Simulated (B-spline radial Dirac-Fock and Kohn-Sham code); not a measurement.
**Characteristic X-ray lines: Bk⁴⁸⁺**

System: berkelium as Bk⁴⁸⁺, configuration [Kr] 4d10 4f3.

Method: Dirac-Fock (average of configuration) total-energy differences with a finite nucleus, the Breit interaction including its frequency dependence, and self-energy and vacuum-polarisation corrections. Computed with a radial finite-basis atomic code. A line energy is the difference of two single-hole energies; the list is a selection of electric-dipole transitions between resolved j subshells. The model has no electron correlation.

| line | energy (eV) | wavelength (Å) |
| --- | --- | --- |
| Kβ2' (K-N3) | 130600.4 | 0.094934 |
| Kβ2'' (K-N2) | 130237.8 | 0.095198 |
| Kβ1 (K-M3) | 126626.7 | 0.097913 |
| Kβ3 (K-M2) | 125446.3 | 0.098834 |
| Kα1 (K-L3) | 112122.3 | 0.11058 |
| Kα2 (K-L2) | 107185.4 | 0.11567 |
| Lγ3 (L1-N3) | 24310.0 | 0.51001 |
| Lγ2 (L1-N2) | 23947.4 | 0.51774 |
| Lγ1 (L2-N4) | 23703.8 | 0.52306 |
| Lγ5 (L2-N1) | 22867.6 | 0.54218 |
| Lβ3 (L1-M3) | 20336.3 | 0.60967 |
| Lβ1 (L2-M4) | 20056.0 | 0.61819 |
| Lβ4 (L1-M2) | 19155.9 | 0.64724 |
| Lβ2 (L3-N5) | 18836.2 | 0.65822 |
| Lβ15 (L3-N4) | 18766.9 | 0.66065 |
| Lβ6 (L3-N1) | 17930.7 | 0.69146 |
| Lη (L2-M1) | 17859.3 | 0.69423 |
| Lα1 (L3-M5) | 15348.6 | 0.80779 |
| Lα2 (L3-M4) | 15119.1 | 0.82005 |
| Lℓ (L3-M1) | 12922.4 | 0.95945 |
| Mγ (M3-N5) | 4331.8 | 2.8622 |
| Mζ1 (M5-N3) | 3129.5 | 3.9618 |
| Mζ2 (M4-N2) | 2996.4 | 4.1378 |
